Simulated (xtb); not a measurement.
HfI4, charge +1, doublet, geometry from GFN2-xTB (such geometries of metal compounds can be far from the true shape) (the multiplicity is a formal guess). xtb's electronic smearing spreads the hole over several iodine orbitals, some of them degenerate, so the cation stays tetrahedral. With the hole in one orbital, a Jahn–Teller distortion would be expected, and the frequencies would change.

xtb was given this input:
```
$ xtb mol.xyz --gfn 2 --chrg 1 --uhf 1 --ohess --json

# file mol.xyz
5

Hf     0.00000000    -0.00000000     0.00000000
I      2.19574464    -0.68734594    -1.63599484
I      0.89552099     0.44011713     2.64093868
I     -1.20966894     2.35187032    -0.98773737
I     -1.88159669    -2.10464151    -0.01720647
```

What is the computed zero-point energy (GFN2-xTB in xtb 6.7.1)?

1.0 kcal/mol

Give the total energy at the end of the optimisation at the level GFN2-xTB.

-16.4920 Eh

Give the harmonic frequencies (imaginary ones negative) at the level GFN2-xTB.

23, 23, 23, 23, 23, 119, 147, 147, 147 cm⁻¹
